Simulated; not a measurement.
Q: The roentgenium ion Rg12+ is in [Hg] 5f14 6p(1/2: 2, 3/2: 3). All-electron calculation, Dirac Kohn-Sham, PBE, spin-unpolarised, spherical densities, finite nucleus; Fermi nuclear charge, rms radius of each element as measured or else 0.836 A^(1/3) + 0.57 fm. Program: a radial shooting solver on a logarithmic mesh with Libxc functionals. Sub-shells are occupied by j as written (lower j first in brackets). One electron is removed from 6p3/2, 6p1/2, 5f7/2, 5f5/2 in turn, with full relaxation. Which removal costs least, and what does each cost?

A: 6p3/2 235.85 eV; 5f7/2 263.72 eV; 5f5/2 269.98 eV; 6p1/2 284.29 eV. The 6p3/2 electron leaves first.

Run times: 5 timed runs behind this needed 0.23 to 0.24 s of wall time each (median 0.23 s), on one thread (processor not recorded).
